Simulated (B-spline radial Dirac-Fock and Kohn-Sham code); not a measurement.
**Core and valence levels of Cm⁸¹⁺**

System: curium as Cm⁸¹⁺ in the configuration [Ne] 3s2 3p3; nuclear rms radius 5.8153 fm (A = 247).

Method: relaxed Dirac-Fock hole states (ΔSCF) with Breit and QED corrections and a finite nucleus. Computed with an atomic code on a B-spline grid. Correlation energy is missing from these numbers. Energies are counted from the vacuum level. Subshells whose hole state is unreliable or did not converge are left out.

All terms are in eV, carry their sign (relaxation lowers the binding energy) and add up to the binding energy; ⟨r⟩ is the mean radius of the orbital in the initial state.

```
subshell  −ε (Koopmans)  relaxation    Breit      QED  binding energy  ⟨r⟩ (bohr)
      1s       137077.0      -37.73  -548.62  -299.44        136191.2       0.013
      2s        32245.8       -7.08   -68.38   -52.35         32118.0       0.052
   2p3/2        26605.5       -7.02   -55.08    -7.70         26535.7       0.053
      3s        12883.1       -0.76   -17.13   -14.14         12851.0       0.129
      3p        11731.3       -0.77   -18.14    -2.54         11709.8       0.136
```

For the deepest level, K (1s), the Breit terms make up -0.403 % of the binding energy, QED -0.220 % and orbital relaxation -0.028 %.

Going to the tabulated ground configuration of the next ion removes an electron from M2,3 (3p), computed at 11709.8 eV. NIST lists 11270 ± 160 eV as the ionisation energy of this species (theoretical), -439.83 eV from the computed value. Where a p, d or f shell is open in either ion the computed value averages over both j values and all terms, while the table refers to the lowest levels; that difference holds spin-orbit splitting (largest in heavy or highly charged ions), term energies where several electrons share open shells, and correlation, and it can reach 10 % or more.
